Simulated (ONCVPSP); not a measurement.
Pseudopotential generation for einsteinium: ONCV, LDA (Perdew-Wang 92), scalar-relativistic.

* Element: Es
* Generator: ONCVPSP 4.0.1
* Type: optimised norm-conserving Vanderbilt (ONCV)
* Functional: LDA (Perdew-Wang 92)
* Relativity: scalar-relativistic
* Frozen core: [Xe] 4f14 5d10
* Valence charge: 21
* Reference configuration: 5f10 6s2 6p6 6d1 7s2
* Partial waves: 6s+7s: rc 2.45 bohr, ncon 5, nbas 9, qcut 4.6 1/bohr, 2 projectors; 6p: rc 2.55 bohr, ncon 4, nbas 7, qcut 5.7 1/bohr, 3 projectors, debl 1.6 Ha; 6d: rc 2.40 bohr, ncon 3, nbas 8, qcut 3.4 1/bohr, 2 projectors, debl 1.6 Ha; 5f: rc 1.15 bohr, ncon 4, nbas 9, qcut 14 1/bohr, 2 projectors, debl 1.8 Ha
* Local potential: polynomial inside 0.90 bohr (lpopt 4, dvloc0 0 Ha)
* Core correction: Teter function fitted to the true core (icmod 2), fcfact 0.3

Question: Estimate the cutoffs (Ha) at which the residual kinetic energy of the hardest occupied pseudo-wave falls to 1 and 0.1 mHa per electron.

Answer: 77 Ha and 86 Ha.

Question: What does a ghost test show?

Answer: Ghosts flagged at negative energy: s at -176.4 eV; GHOST(+) flagged for p at 38.5 eV, d at 115.4 eV. A true bound ghost makes a file unfit for plane-wave use.

Question: Which valence shell sets the plane-wave cutoff?

Answer: 5f: 77 Ha for 1 mHa per electron, against 8 Ha for 7s.

Question: Tests: 5f11 6s2 6p6 6d0 7s2; 5f11 6s2 6p6 6d0 7s1; 5f11 6s2 6p6 6d0 7s0; 5f10 6s2 6p6 6d0 7s2. Which has the largest error in its energy relative to the reference configuration, and how large is it?

Answer: 5f11 6s2 6p6 6d0 7s2, with -117 meV (all-electron minus pseudo) on -5.63 eV.

Run time: the ONCVPSP run behind this took 6.1 s of wall time on one thread (processor not recorded).
